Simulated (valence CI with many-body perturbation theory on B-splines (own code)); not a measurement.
# E1 transitions of Cf LXVII

Method: valence CI with perturbative core correlation (CI+MBPT): four valence electrons over a frozen Dirac-Fock core [Ar] 3d10, radial functions for each j: 11 s, 11 p, 9 d, 7 f, 5 g, 2 h, 1 i, with the one-electron correlation potential Σ1, the two-electron term Σ2, the three-electron term Σ3, Breit, model QED; selected CI, second order for the rest (own B-spline code, finite nucleus).

The last digits are not significant, and no measured levels were compared; by estimate large intervals hold to a few tenths of a per cent, small ones and those within an open d or f shell to about a per cent.

Lines 101 to 150 of 246 in falling wavelength, among levels below 1440.4 eV, chosen from the strongest by gf and those to the six lowest levels. Wavelengths and rates use the calculated energies. Electric multipoles are in the length gauge, E1 and E2 with the static RPA response of the core. Weak lines are less certain than strong ones. Lines between different terms over intervals too small for the method are left out, as are lines whose strength nearly cancels. The highest levels of a list are the least certain.

Levels are named by their leading jj configuration (3d3/2^4 stands for four electrons in 3d with j = 3/2), which in mixed levels can hold well under half, so a name can repeat and another be missing. Letters in brackets count levels of one name in rising energy.

```
λ vac (nm)                           Upper                       Lower   A (s⁻¹)  S (a.u.) with core polarisation  S without
     3.608  (4s 4p1/2 4p3/2 4d5/2) J=3 [d]  (4s 4p1/2 4p3/2^2) J=2 [b]  1.65e+12                         2.67e-01   2.79e-01
     3.604  (4s 4p1/2 4p3/2 4d5/2) J=2 [d]  (4s 4p1/2 4p3/2^2) J=1 [b]  1.33e+12                         1.53e-01   1.60e-01
     3.597  (4s 4p1/2 4p3/2 4d5/2) J=1 [b]      (4s 4p1/2 4p3/2^2) J=0  6.75e+11                         4.65e-02   4.85e-02
     3.587  (4s 4p1/2 4p3/2 4d5/2) J=3 [a]  (4s 4p1/2 4p3/2^2) J=2 [a]  1.11e+12                         1.77e-01   1.85e-01
     3.579  (4s 4p1/2 4p3/2 4d5/2) J=2 [d]  (4s 4p1/2 4p3/2^2) J=2 [b]  2.32e+11                         2.63e-02   2.75e-02
     3.565  (4s 4p1/2 4p3/2 4d5/2) J=2 [d]  (4s 4p1/2 4p3/2^2) J=1 [a]  4.96e+11                         5.54e-02   5.79e-02
     3.530  (4s 4p1/2 4p3/2 4d5/2) J=4 [c]      (4s 4p1/2 4p3/2^2) J=3  1.04e+12                         2.04e-01   2.13e-01
     3.530          (4s^2 4p3/2 4d5/2) J=3          (4s^2 4p3/2^2) J=2  2.18e+12                         3.32e-01   3.46e-01
     3.522  (4s 4p1/2 4p3/2 4d5/2) J=3 [b]  (4s 4p1/2 4p3/2^2) J=2 [a]  4.28e+11                         6.45e-02   6.73e-02
     3.513          (4s 4p1/2^2 4d5/2) J=2      (4s 4p1/2^2 4p3/2) J=2  1.49e+11                         1.60e-02   1.67e-02
     3.508  (4s 4p1/2 4p3/2 4d5/2) J=1 [a]  (4s 4p1/2 4p3/2^2) J=2 [a]  1.55e+11                         9.89e-03   1.03e-02
     3.497          (4s 4p1/2^2 4f5/2) J=2      (4s 4p1/2^2 4d3/2) J=2  1.21e+11                         1.28e-02   1.33e-02
     3.477          (4s^2 4p3/2 4d5/2) J=1          (4s^2 4p3/2^2) J=2  1.63e+11                         1.01e-02   1.06e-02
     3.476          (4s 4p1/2^2 4f5/2) J=3      (4s 4p1/2^2 4d3/2) J=2  7.47e+11                         1.08e-01   1.13e-01
     3.449          (4s^2 4p1/2 4f5/2) J=3      (4s^2 4p1/2 4d3/2) J=2  7.72e+11                         1.09e-01   1.14e-01
     3.438          (4s 4p1/2^2 4f5/2) J=2      (4s 4p1/2^2 4d3/2) J=1  8.31e+11                         8.33e-02   8.68e-02
     3.420  (4s 4p1/2 4p3/2 4d5/2) J=3 [c]  (4s 4p1/2 4p3/2^2) J=2 [a]  4.96e+11                         6.86e-02   7.15e-02
     3.392  (4s 4p1/2 4p3/2 4d5/2) J=3 [d]      (4s 4p1/2 4p3/2^2) J=3  1.21e+11                         1.63e-02   1.70e-02
     3.359          (4s^2 4p1/2 4f5/2) J=2      (4s^2 4p1/2 4d3/2) J=2  1.18e+11                         1.10e-02   1.15e-02
     3.158          (4s^2 4p1/2 4f7/2) J=3      (4s^2 4p1/2 4d3/2) J=2  4.57e+06                         4.97e-07   5.18e-07
     2.935          (4s^2 4p1/2 4f5/2) J=2      (4s 4p1/2^2 4p3/2) J=1  7.93e+10                         4.95e-03   5.17e-03
     2.857          (4s^2 4p1/2 4f5/2) J=3      (4s 4p1/2^2 4p3/2) J=2  4.31e+08                         3.47e-05   3.63e-05
     2.795          (4s^2 4p1/2 4f5/2) J=2      (4s 4p1/2^2 4p3/2) J=2  3.39e+08                         1.83e-05   1.91e-05
     2.654          (4s^2 4p1/2 4f7/2) J=3      (4s 4p1/2^2 4p3/2) J=2  5.35e+08                         3.45e-05   3.62e-05
     2.240           (4p1/2^2 4p3/2^2) J=2      (4s^2 4p1/2 4d3/2) J=2  7.39e+04                         2.05e-09   1.64e-09
     2.110      (4s 4p1/2 4p3/2^2) J=2 [a]      (4s^2 4p1/2 4p3/2) J=2  2.81e+10                         6.51e-04   6.83e-04
     2.107  (4s 4p1/2 4p3/2 4d5/2) J=2 [a]      (4s^2 4p1/2 4d5/2) J=2  9.44e+11                         2.18e-02   2.28e-02
     2.104  (4s 4p1/2 4p3/2 4d3/2) J=1 [a]      (4s^2 4p1/2 4d3/2) J=2  6.40e+10                         8.84e-04   9.26e-04
     2.101  (4s 4p1/2 4p3/2 4d3/2) J=2 [a]      (4s^2 4p1/2 4d3/2) J=2  2.30e+11                         5.27e-03   5.52e-03
     2.088      (4s 4p1/2 4p3/2^2) J=2 [a]      (4s^2 4p1/2 4p3/2) J=1  1.74e+12                         3.91e-02   4.09e-02
     2.086  (4s 4p1/2 4p3/2 4d3/2) J=3 [a]      (4s^2 4p1/2 4d3/2) J=2  1.14e+11                         3.58e-03   3.75e-03
     2.063  (4s 4p1/2 4p3/2 4d5/2) J=3 [b]      (4s^2 4p1/2 4d5/2) J=3  1.04e+12                         3.15e-02   3.29e-02
     2.062          (4s 4p1/2 4p3/2^2) J=3      (4s^2 4p1/2 4p3/2) J=2  1.42e+12                         4.31e-02   4.51e-02
     2.050  (4s 4p1/2 4p3/2 4d5/2) J=4 [b]      (4s^2 4p1/2 4d5/2) J=3  8.54e+11                         3.27e-02   3.42e-02
     2.049  (4s 4p1/2 4p3/2 4d5/2) J=2 [b]      (4s^2 4p1/2 4d5/2) J=3  8.99e+11                         1.91e-02   2.00e-02
     2.043           (4p1/2^2 4p3/2^2) J=2      (4s 4p1/2^2 4p3/2) J=1  3.31e+12                         6.97e-02   7.30e-02
     2.028  (4s 4p1/2 4p3/2 4d5/2) J=3 [c]      (4s^2 4p1/2 4d5/2) J=3  1.92e+11                         5.53e-03   5.80e-03
     2.022  (4s 4p1/2 4p3/2 4d5/2) J=3 [c]      (4s^2 4p1/2 4d5/2) J=2  6.33e+12                         1.81e-01   1.89e-01
     2.019  (4s 4p1/2 4p3/2 4d5/2) J=4 [c]      (4s^2 4p1/2 4d5/2) J=3  3.76e+12                         1.37e-01   1.44e-01
     2.013          (4s 4p1/2 4p3/2^2) J=0      (4s^2 4p1/2 4p3/2) J=1  3.17e+12                         1.28e-02   1.34e-02
     2.009  (4s 4p1/2 4p3/2 4d3/2) J=1 [d]      (4s^2 4p1/2 4d3/2) J=1  3.87e+12                         4.65e-02   4.86e-02
     2.008  (4s 4p1/2 4p3/2 4d5/2) J=1 [b]      (4s^2 4p1/2 4d5/2) J=2  2.26e+12                         2.70e-02   2.83e-02
     2.007  (4s 4p1/2 4p3/2 4d3/2) J=2 [b]      (4s^2 4p1/2 4d3/2) J=2  4.08e+12                         8.15e-02   8.54e-02
     2.002           (4p1/2^2 4p3/2^2) J=0      (4s 4p1/2^2 4p3/2) J=1  5.84e+12                         2.31e-02   2.42e-02
     1.999  (4s 4p1/2 4p3/2 4d3/2) J=2 [d]      (4s^2 4p1/2 4d3/2) J=1  7.73e+12                         1.52e-01   1.60e-01
     1.995  (4s 4p1/2 4p3/2 4d3/2) J=0 [b]      (4s^2 4p1/2 4d3/2) J=1  5.18e+12                         2.03e-02   2.13e-02
     1.994      (4s 4p1/2 4p3/2^2) J=1 [a]      (4s^2 4p1/2 4p3/2) J=2  2.84e+11                         3.33e-03   3.49e-03
     1.992          (4s 4p1/2^2 4p3/2) J=1          (4s^2 4p1/2^2) J=0  4.15e+12                         4.86e-02   5.08e-02
     1.992  (4s 4p1/2 4p3/2 4d3/2) J=3 [b]      (4s^2 4p1/2 4d3/2) J=2  2.28e+12                         6.24e-02   6.53e-02
     1.989      (4s 4p1/2 4p3/2^2) J=2 [b]      (4s^2 4p1/2 4p3/2) J=2  7.37e+12                         1.43e-01   1.50e-01
```

The calculation behind this took 3.1 min on one thread of Arm Neoverse V2. The host was shared with other jobs.
